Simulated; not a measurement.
Consider the ligand exchange at a Ge–C bond: `CC#[C][GeH2][OH]` + CH₃NH₂ → `C[NH][GeH2][OH]` + `C#CC`.

Gas-phase electronic energies from the program, PBE0-D4/def2-TZVP geometries. CCSD(T)/CBS adds triple-zeta CCSD(T) − MP2 to the extrapolated MP2 energy (def2 sets, frozen cores). This one scheme is used for every species. Functionals use def2-TZVPP. For Ge outer-core shells are correlated without core-valence functions, which leaves a few kJ/mol of doubt a bond. Scalar relativity is left out up to krypton. Each species was taken in one conformer, which may not be the lowest.

Problem. Is it downhill or uphill in electronic energy at CCSD(T)/CBS, and by how much? (Best estimate.)

Solution. The calculation gave: Uphill: ΔE = +4.7 kJ/mol.

Problem. What do these levels give: r2SCAN-D4, PBE0-D4, ωB97X-V, B2PLYP, PBE, r2SCAN, HF/def2-TZVPP, MP2/def2-TZVPP, CCSD/def2-TZVPP, CCSD(T)/def2-TZVPP, SCS-MP2/def2-QZVPP, MP2/CBS(def2)? (Best estimate.)

Solution. Computed: r2SCAN-D4 7.8, PBE0-D4 9.1, ωB97X-V 5.0, B2PLYP 7.4, PBE 9.4, r2SCAN 8.2, HF/def2-TZVPP 10.0, MP2/def2-TZVPP 8.8, CCSD/def2-TZVPP 8.4, CCSD(T)/def2-TZVPP 8.6, SCS-MP2/def2-QZVPP 6.8, MP2/CBS(def2) 4.9 kJ/mol.

Largest T1 diagnostic among the species: 0.012.

Wall-clock times of runs on species here (7 to 11 atoms): PBE0-D4/def2-TZVPP single point (4 runs), 0.75 to 2.7 s each; CCSD(T)/def2-TZVPP single point (4 runs), 7 s to 3.5 min each. They ran on 2 to 4 threads of Arm Neoverse V1 or Arm Neoverse V2 (where recorded). Some hosts were shared, and the program was a development build.
